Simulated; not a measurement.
Values are calculated unless marked as measured or tabulated.
Level of theory: scalar-relativistic Kohn-Sham, r2SCAN, spin-polarised, spherical densities, finite nucleus; open shells are filled with parallel spins first (spin-orbit coupling, left out, can overturn this in heavy ions); meta-GGA in the generalised Kohn-Sham scheme; Fermi nuclear charge, rms radius of each element as measured or else 0.836 A^(1/3) + 0.57 fm (a radial shooting solver on a logarithmic mesh with Libxc functionals). Each species is in its NIST ground configuration. Rank Sg, Hs, Rf, Bh, Db by radius at which the density is 0.001 e/bohr^3 (bohr), largest first.

Answer. Rf 4.98, Db 4.89, Sg 4.78, Bh 4.69, Hs 4.61.

Cost: 10 timed runs behind this took 0.28 to 0.32 s of wall time each (median 0.29 s), on one thread (processor not recorded).
